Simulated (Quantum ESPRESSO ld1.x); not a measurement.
Input file for ld1.x (Quantum ESPRESSO 7.5):

```
 &input
    zed=101.0,
    iswitch=1,
    rel=1,
    dft='PBE',
    config='[Rn] 5f13 6f1',
    dx=0.01,
    rmax=200,
    verbosity='high',
    prefix='ld1',
    max_out_wfc=37,
    file_charge='ld1.rho',
 /
```

Command: `OMP_NUM_THREADS=1 ld1.x < ld1.in > ld1.out`

Output:

```
     Program LD1 v.7.5 starts

     --------------------------- All-electron run ----------------------------

     scalar relativistic calculation

     atomic number is101.00
     dft =PBE   lsd =0 sic =0 latt =0  beta=0.20 tr2=1.0E-14
     Exchange-correlation= PBE
                           (   1   4   3   4   0   0   0)
     mesh =1793 r(mesh) = 201.31674 a.u. xmin = -8.00 dx = 0.01000
     1 Ry =  13.60569312 eV, c = 137.03599908

     n l     nl                  e(Ry)          e(Ha)          e(eV)
     1 0     1S 1( 2.00)  -10782.563395184   -5391.281697592-146704.2486341
     2 0     2S 1( 2.00)   -2092.634415977   -1046.317207988 -28471.7416824
     2 1     2P 1( 6.00)   -1668.848844130    -834.424422065 -22705.8452419
     3 0     3S 1( 2.00)    -543.990408124    -271.995204062  -7401.3665548
     3 1     3P 1( 6.00)    -428.985475484    -214.492737742  -5836.6447337
     4 0     4S 1( 2.00)    -146.295011020     -73.147505510  -1990.4450254
     4 1     4P 1( 6.00)    -108.949297728     -54.474648864  -1482.3307109
     3 2     3D 1(10.00)    -344.479808942    -172.239904471  -4686.8865675
     5 0     5S 1( 2.00)     -34.302048566     -17.151024283   -466.7031463
     5 1     5P 1( 6.00)     -22.313400090     -11.156700045   -303.5892741
     4 2     4D 1(10.00)     -76.743544225     -38.371772113  -1044.1491119
     6 0     6S 1( 2.00)      -5.407810989      -2.703905494    -73.5770168
     5 2     5D 1(10.00)     -11.240929702      -5.620464851   -152.9406399
     4 3     4F 1(14.00)     -44.382343700     -22.191171850   -603.8525485
     6 1     6P 1( 6.00)      -2.699457512      -1.349728756    -36.7279905
     5 3     5F 1(13.00)      -1.238371980      -0.619185990    -16.8489091
     6 3     6F 1( 1.00)      -0.182708193      -0.091354097     -2.4858716

     final scf error:  9.0E-15 reached in  33 iterations

     Etot =  -71306.838169 Ry,  -35653.419085 Ha, -970178.957701 eV

     Ekin =   88186.297252 Ry,   44093.148626 Ha, 1199835.698067 eV
     Encl = -184461.183316 Ry,  -92230.591658 Ha,-2509722.253303 eV
     Eh   =   26090.539806 Ry,   13045.269903 Ha,  354979.878010 eV
     Exc  =   -1122.491911 Ry,    -561.245956 Ha,  -15272.280475 eV

     normalization and overlap integrals

     s(1S/1S) =  1.000000  <r> =   0.0118  <r2> =    0.0002  r(max) =   0.0068
     s(1S/2S) = -0.069133
     s(1S/3S) = -0.029917
     s(1S/4S) = -0.015381
     s(1S/5S) = -0.008035
     s(1S/6S) = -0.003568
     s(2S/2S) =  1.000000  <r> =   0.0494  <r2> =    0.0029  r(max) =   0.0414
     s(2S/3S) = -0.020135
     s(2S/4S) = -0.009827
     s(2S/5S) = -0.005068
     s(2S/6S) = -0.002243
     s(2P/2P) =  1.000000  <r> =   0.0475  <r2> =    0.0028  r(max) =   0.0367
     s(2P/3P) = -0.014622
     s(2P/4P) = -0.006839
     s(2P/5P) = -0.003387
     s(2P/6P) = -0.001277
     s(3S/3S) =  1.000000  <r> =   0.1278  <r2> =    0.0188  r(max) =   0.1182
     s(3S/4S) = -0.007380
     s(3S/5S) = -0.003644
     s(3S/6S) = -0.001597
     s(3P/3P) =  1.000000  <r> =   0.1346  <r2> =    0.0211  r(max) =   0.1243
     s(3P/4P) = -0.005907
     s(3P/5P) = -0.002800
     s(3P/6P) = -0.001047
     s(4S/4S) =  1.000000  <r> =   0.2743  <r2> =    0.0849  r(max) =   0.2631
     s(4S/5S) = -0.002726
     s(4S/6S) = -0.001159
     s(4P/4P) =  1.000000  <r> =   0.3003  <r2> =    0.1023  r(max) =   0.2850
     s(4P/5P) = -0.002154
     s(4P/6P) = -0.000784
     s(3D/3D) =  1.000000  <r> =   0.1231  <r2> =    0.0177  r(max) =   0.1018
     s(3D/4D) = -0.004333
     s(3D/5D) = -0.001839
     s(5S/5S) =  1.000000  <r> =   0.5552  <r2> =    0.3446  r(max) =   0.5299
     s(5S/6S) = -0.000806
     s(5P/5P) =  1.000000  <r> =   0.6321  <r2> =    0.4485  r(max) =   0.5974
     s(5P/6P) = -0.000536
     s(4D/4D) =  1.000000  <r> =   0.3102  <r2> =    0.1105  r(max) =   0.2879
     s(4D/5D) = -0.001595
     s(6S/6S) =  1.000000  <r> =   1.2263  <r2> =    1.6823  r(max) =   1.1106
     s(5D/5D) =  1.000000  <r> =   0.7295  <r2> =    0.6045  r(max) =   0.6669
     s(4F/4F) =  1.000000  <r> =   0.2995  <r2> =    0.1041  r(max) =   0.2453
     s(4F/5F) = -0.000852
     s(4F/6F) = -0.000043
     s(6P/6P) =  1.000000  <r> =   1.5736  <r2> =    2.7947  r(max) =   1.3701
     s(5F/5F) =  1.000000  <r> =   1.0774  <r2> =    1.4369  r(max) =   0.8064
     s(5F/6F) = -0.000022
     s(6F/6F) =  1.000000  <r> =   8.7403  <r2> =   84.5951  r(max) =   8.0436

     ------------------------ End of All-electron run ------------------------
```

Run on one thread of a shared host, so times are rough (Intel(R) Xeon(R) Processor @ 2.60GHz): 0.7 s of CPU time, 0.73 s wall, 33 iterations on 1793 mesh points.
